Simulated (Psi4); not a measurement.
The Psi4 input:
```
memory 2 GB

molecule mol {
1 1
C    -0.079431    0.610480   -0.069171
O     0.086953    1.816004   -0.069171
O    -1.315880    0.040884   -0.069171
H    -1.947077    0.789502   -0.069171
C     0.994345   -0.436828   -0.069171
H     1.968758    0.047785   -0.069171
H     0.889230   -1.072433    0.812576
H     0.889230   -1.072433   -0.950918
H    -1.486130   -0.722963    0.553366
}

set {
  basis sto-3g
  reference rhf
  freeze_core true
  mp2_type conv
  scf_type pk
  puream true
  d_convergence 1e-8
}

energy('ccsd(t)')
print_variables()
```

Question: What is the computed total energy (CCSD(T)/STO-3G (Psi4 1.11))?

Answer: -225.417170 Ha

Question: What is the computed coupled-cluster correlation energy (without the perturbative part) (CCSD(T)/STO-3G)?

Answer: -0.2627 Eh

Question: What nuclear repulsion energy does CCSD(T)/STO-3G give?

Answer: 129.9723 Eh

Question: What number of basis functions does CCSD(T)/STO-3G give?

Answer: 25
